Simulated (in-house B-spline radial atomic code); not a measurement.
Inner levels of flerovium as electrons are removed. A shift is the extra binding of the orbital against the neutral atom ([Rn] 5f14 6d10 7s2 7p2). The density at the nucleus is averaged over the nuclear charge. Computed with an all-electron radial atomic-structure program (B-spline basis): Dirac-Hartree-Fock, average of the configuration, finite nuclei.

For ions that NIST doesn't list, the configuration is carried over from the isoelectronic series.

```
  ion           configuration  shift of 3p3/2 (eV)  shift of 2p1/2 (eV)  shift of 3p1/2 (eV)  radius of 3p3/2 (bohr)  radius of 2p1/2 (bohr)  radius of 3p1/2 (bohr)  Σ<r²> (bohr²)  change of density at nucleus (bohr⁻³)
   Fl  [Rn] 5f14 6d10 7s2 7p2                    0                    0                    0                 0.11975                0.029977                0.095355         94.181                                      -
  Fl+  [Rn] 5f14 6d10 7s2 7p1               7.4188               7.4289               7.4131                 0.11975                0.029977                0.095355         74.761                                  103.6
 Fl2+      [Rn] 5f14 6d10 7s2               16.087               16.122               16.077                 0.11975                0.029977                0.095355         62.113                                  254.7
 Fl3+      [Rn] 5f14 6d10 7s1                    ?                    ?                    ?                       ?                       ?                       ?              ?                                      ?
 Fl4+       [Rn] 5f14 6d9 7s1                43.45               43.592               43.451                 0.11975                0.029977                0.095355         51.518                                -1738.9
 Fl5+       [Rn] 5f14 6d7 7s2                    ?                    ?                    ?                       ?                       ?                       ?              ?                                      ?
 Fl6+       [Rn] 5f14 6d6 7s2                    ?                    ?                    ?                       ?                       ?                       ?              ?                                      ?
 Fl7+       [Rn] 5f14 6d5 7s2               99.033               99.595               99.149                 0.11975                0.029977                0.095353         42.537                                 4349.8
 Fl8+       [Rn] 5f14 6d5 7s1                114.3               115.01               114.43                 0.11975                0.029977                0.095353         38.456                                  698.5
 Fl9+           [Rn] 5f14 6d5               130.09               130.98               130.23                 0.11975                0.029977                0.095352         34.637                                -3313.1
Fl10+           [Rn] 5f14 6d4               150.25               151.39               150.45                 0.11975                0.029977                0.095351         32.221                                -2809.1
Fl11+           [Rn] 5f14 6d3               171.07                172.5               171.33                 0.11974                0.029976                 0.09535         29.957                                -2261.3
Fl12+           [Rn] 5f14 6d2               192.53               194.29               192.87                 0.11974                0.029976                0.095349         27.824                                -1668.5
Fl13+           [Rn] 5f14 6d1               214.63               216.74               215.04                 0.11974                0.029976                0.095348         25.808                                -1033.4
Fl14+               [Rn] 5f14               237.33               239.85               237.83                 0.11974                0.029976                0.095347         23.898                                 -354.6
Fl15+               [Rn] 5f13               273.35               275.14               273.87                 0.11974                0.029977                0.095346          22.95                                   1279
Fl16+               [Rn] 5f12               310.36               311.43               310.92                 0.11973                0.029977                0.095346          22.05                                 2979.5
Fl17+               [Rn] 5f11               348.35               348.69               348.95                 0.11973                0.029977                0.095345         21.194                                 4740.3
Fl18+               [Rn] 5f10               387.31                386.9               387.97                 0.11972                0.029978                0.095344         20.377                                 6565.2
Fl19+                [Rn] 5f9               427.21               426.07               427.94                 0.11972                0.029978                0.095343         19.596                                 8451.9
Fl20+                [Rn] 5f8               468.06               466.18               468.87                 0.11972                0.029978                0.095342         18.848                                  10400
```

Q: Fill in the row of Fl3+.

A: shift of 3p3/2 (eV): 27.862; shift of 2p1/2 (eV): 27.937; shift of 3p1/2 (eV): 27.848; radius of 3p3/2 (bohr): 0.11975; radius of 2p1/2 (bohr): 0.029977; radius of 3p1/2 (bohr): 0.095355; Σ<r²> (bohr²): 55.76; change of density at nucleus (bohr⁻³): -2241.1.

Q: Fill in the row of Fl5+.

A: shift of 3p3/2 (eV): 63.289; shift of 2p1/2 (eV): 63.551; shift of 3p1/2 (eV): 63.335; radius of 3p3/2 (bohr): 0.11975; radius of 2p1/2 (bohr): 0.029977; radius of 3p1/2 (bohr): 0.095354; Σ<r²> (bohr²): 49.093; change of density at nucleus (bohr⁻³): 2600.5.

Q: Fill in the row of Fl6+.

A: shift of 3p3/2 (eV): 80.773; shift of 2p1/2 (eV): 81.169; shift of 3p1/2 (eV): 80.85; radius of 3p3/2 (bohr): 0.11975; radius of 2p1/2 (bohr): 0.029977; radius of 3p1/2 (bohr): 0.095353; Σ<r²> (bohr²): 45.665; change of density at nucleus (bohr⁻³): 3456.7.

Cost: 21 timed runs behind this took 1 to 3 s of wall time each (median 1.8 s), on one thread (processor not recorded).
